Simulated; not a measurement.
Reaction (atomization): `FC[S][SnH2][Cl]` → C• + Cl• + F• + 4 H• + S• + Sn•

Program: an electronic-structure code. Geometries: PBE0-D4/def2-TZVP. ΔE: electronic, gas phase. CBS: MP2 limit from def2 TZ/QZ plus the TZ coupled-cluster correction, frozen cores. This one scheme is used for every species, atoms too. DFT in def2-TZVPP. B3LYP here is the variant with VWN-RPA as its local correlation; programs differ in this. Open shells (•) are unrestricted, without spin–orbit coupling. Spin–orbit coupling would lower the free atoms: a little for C, Cl, F, S; strongly for Sn. Elements past krypton have def2 core potentials. For Sn outer-core shells are correlated without core-valence functions, so the limit isn't a true one: a few kJ/mol of doubt a bond, and 10 to 20 or more in all where bonds break to atoms. Each species was taken in one conformer, which may not be the lowest.

| level | ΔE (kJ/mol) | difference from CCSD(T)/CBS |
| --- | --- | --- |
| B3LYP-D4 | 2732.3 | -41.1 |
| ωB97M-V | 2767.4 | -6.0 |
| B2PLYP | 2697.5 | -75.9 |
| PBE | 2788.4 | 15.0 |
| r2SCAN | 2762.6 | -10.8 |
| HF/def2-TZVPP | 1919.4 | -854.0 |
| CCSD/def2-TZVPP | 2622.4 | -151.0 |
| HF/def2-QZVPP | 1924.9 | -848.5 |
| SCS-MP2/def2-QZVPP | 2751.9 | -21.5 |
| HF/CBS(def2) | 1925.7 | -847.7 |
| CCSD(T)/CBS | 2773.4 | 0 |

Largest T1 diagnostic among the species: 0.012.

From PBE to PBE0 (25 % exact exchange), in def2-TZVPP and without D4, ΔE moves by −54.6 kJ/mol: exact exchange takes away binding that semilocal exchange gives to molecules. In def2-TZVPP, CCSD(T) changes the Hartree–Fock value by +758.0 kJ/mol (the triples alone add +55.0 kJ/mol) and MP2 changes it by +797.0 kJ/mol; breaking electron pairs costs correlation energy, which Hartree–Fock lacks.

For atomizations the MP2-based limit and the directly extrapolated one differ by several kJ/mol either way, and by 10 to 25 for some Ge, Se and Sn compounds, so smaller differences from it don't rank the levels.

Wall times of runs on species here (9 atoms): PBE0-D4/def2-TZVPP single point, 7 s; B3LYP-D4/def2-TZVPP single point, 11 s; wB97M-V/def2-TZVPP single point, 23 s; MP2/def2-QZVPP single point, 37 s; PBE0-D4/def2-TZVP relaxation, 91 s; CCSD(T)/def2-TZVPP single point, 8 min. They ran on 4 threads of Arm Neoverse N1. The hosts were shared, so the times are rough. The program was a development build.
